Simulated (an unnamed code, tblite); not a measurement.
Cost and result up the ladder for Al(SbMe3)H3 (C3H12AlSb) (17 atoms). The state is a singlet with charge 0. Geometry: r2SCAN-D4/def2-SVP.

```xyz
17

Al    2.095    1.740   -1.014
Sb    0.099    0.078   -0.036
C    -1.943    0.763   -0.133
C    -0.159   -1.859   -0.946
C     0.144   -0.532    2.032
H    -2.614   -0.005    0.280
H    -2.208    0.963   -1.181
H    -2.040    1.693    0.444
H    -0.369   -1.729   -2.017
H     0.767   -2.440   -0.831
H    -0.994   -2.389   -0.464
H     1.083   -1.067    2.231
H     0.097    0.359    2.674
H    -0.712   -1.189    2.245
H     1.732    3.052   -0.166
H     1.660    1.694   -2.558
H     3.362    0.868   -0.559
```

unnamed code; hardware A = 2 threads of AMD EPYC 7R13 on a shared host; B = 2 threads of AMD EPYC 7R13 on a shared host and a share (18 GiB) of an NVIDIA H100 80GB HBM3; xTB runs through tblite on one thread. Times are rough, summed over both states, and most runs start from the orbitals of an earlier one. PBE0-D4/def2-TZVP serves as the yardstick here, not as an exact answer. Differences are given only for rows in sets of like size (and for xTB, whose basis is part of the method), since another set adds its own error. The other state is a doublet.

In the def2 sets Sb takes a core potential; there is no spin–orbit coupling. The xTB rows come from tblite. Correlated methods freeze 12 core orbitals; core or outer-core shells of Sb are correlated, in sets that lack core-valence functions. The rows differ in basis, and correlated rows in double-zeta sets carry the largest basis error.

Run but left out: PBE-D4/def2-TZVP (charge +1 doublet: an occupied level 0.04 eV above an empty one).

Correlated methods converge slowly with the basis, most of all in double-zeta sets.

Raw xTB energies of ions are shifted by several eV.

```tsv
level	functions	vertical IE (eV)	difference from PBE0-D4/def2-TZVP (eV)
CCSD(T)/def2-SVP [B]	146	9.21	–
GFN1-xTB	54	14.03	4.86
GFN2-xTB	42	12.89	3.72
PBE0-D4/def2-TZVP [A]	252	9.17	0.00
r2SCANh-D4/def2-TZVP (with forces) [A]	252	9.10	-0.06
```

Q: Estimate how long each takes.

A: CCSD(T)/def2-SVP [B] 12 s; PBE0-D4/def2-TZVP [A] 42 s; r2SCANh-D4/def2-TZVP (with forces) [A] 60 s. On shared hardware such times vary by a factor of up to 3.
